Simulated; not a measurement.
Np4+, configuration [Rn] 5f3 (the NIST ground configuration). Method: scalar-relativistic Kohn-Sham, SCAN, spin-polarised, spherical densities, finite nucleus; open shells are filled with parallel spins first (spin-orbit coupling, left out, can overturn this in heavy ions); meta-GGA in the generalised Kohn-Sham scheme; Fermi nuclear charge, rms radius 5.7436 fm; computed with a radial shooting solver on a logarithmic mesh with Libxc functionals.

Local quantities along the radius. ELF = 1/(1 + alpha^2) is the electron localisation function; alpha = (tau - tau_W)/tau_unif compares the Pauli kinetic energy density with that of the uniform gas (summed over spins); -r V(r) is the screened charge that the Kohn-Sham potential of spin up presents (atomic units); r v_xc is r times the local exchange-correlation potential of spin up (hartree bohr, multiplicative part alone); 4 pi r^2 rho is in e/bohr. tau is taken from the large components.

r (bohr)     ELF    alpha  -r V(r)   r v_xc  4 pi r^2 rho
0.0005396  1.000  0.01680    92.71  -0.1345         10.19
0.0007255  1.000  0.01840    92.59  -0.1532         15.28
0.0009677  1.000  0.02060    92.43  -0.1780         22.37
0.001301   0.999  0.02389    92.21  -0.2105         32.51
0.001735   0.999  0.02869    91.92  -0.2496         45.76
0.002333   0.999  0.03646    91.52  -0.2981         63.15
0.003112   0.998  0.04906    91.02  -0.3531         83.18
0.004183   0.995  0.07231    90.34  -0.4171         104.9
0.00558    0.987   0.1166    89.48  -0.4860         123.3
0.007502   0.956   0.2146    88.35  -0.5689         133.9
0.01001    0.842   0.4332    87.00  -0.6995         132.8
0.01345    0.552   0.9009    84.34  0.06049         123.0
0.01794    0.343    1.384    82.75  -0.6684         118.6
0.02412    0.428    1.157    79.60  -0.4899         135.3
0.03217    0.670   0.7018    76.58   -1.016         167.9
0.04326    0.737   0.5974    72.36   -1.142         183.1
0.05769    0.519   0.9620    67.22  -0.9026         160.6
0.07757    0.357    1.342    61.59   -1.096         145.8
0.1035     0.614   0.7935    55.60   -1.553         171.2
0.1391     0.671   0.6994    48.50   -1.564         162.5
0.1855     0.329    1.428    41.16   -1.360         113.4
0.2494     0.534   0.9346    33.60   -1.410         120.5
0.3327     0.712   0.6362    27.11   -1.915         117.5
0.4473     0.393    1.242    21.08   -1.806         62.51
0.5965     0.439    1.131    15.50   -1.088         41.80
0.802      0.636   0.7560    11.81   -1.542         32.96
1.07       0.399    1.228    8.839   -1.465         18.29
1.438      0.518   0.9653    6.625   -1.218         11.05
1.918      0.649   0.7359    5.055  -0.6660         5.577
2.579      0.333    1.416    4.393  -0.3398         1.317
3.44       0.024    6.429    4.326  -0.3231        0.1208
4.625      0.000    80.76    4.102  -0.1023      0.003017

On this mesh the ELF has minima near r = 0.018, 0.078, 0.19, 0.52, 1.1 bohr, which separate the shells, and maxima near 0.043 (0.74), 0.12 (0.70), 0.33 (0.71), 0.80 (0.64), 1.9 (0.65).

Run time: the calculation behind this needed 0.41 s of wall time on one thread (processor not recorded).
